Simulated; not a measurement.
Cost and difference from CCSD(T) for GeH4 (multiplicity 1, 72 basis functions): one start relaxed (with any descent from a saddle) and its vibrations computed at each level with the program in def2-TZVP; correlated levels with the program's default frozen cores. Costs are ratios of processor time on one shared machine, given to one figure, and levels within a factor of 2 count as equal; they include the program's searches for a lower electronic state, finite-difference vibrations and, for the cheapest levels, a share of start-up time. The cheapest run took about 6 core-seconds; the ratios of the correlated levels grow steeply with the size of the molecule.

End geometry at CCSD(T) (restricted):

```xyz
5

Ge     0.0000     0.0000     0.0000
H     -0.4424    -0.7663     1.2514
H     -0.4424    -0.7663    -1.2514
H      1.5262     0.1406     0.0000
H     -0.6414     1.3920     0.0000
```
Charge 0, spin multiplicity 1.

```
level    relative cost  geometry steps  largest bond-length difference (Å)  mean absolute wavenumber difference, modes matched by rank (cm⁻¹)
-------  -------------  --------------  ----------------------------------  -----------------------------------------------------------------
HF                   1               7                               0.002                                                                 58
r2SCAN               2               7                               0.003                                                                 14
MP2                  3               7                               0.008                                                                 34
CCSD(T)             10               7                  zero by definition                                                 zero by definition
```

CCSD(T) costs about 10 times the cheapest level here. Below it, the mean wavenumber difference runs from 14 cm⁻¹ (r2SCAN) to 58 cm⁻¹ (HF).

CCSD(T) is a level with limits of its own, so these are differences from it and not errors. Atoms up to krypton are treated without relativity.
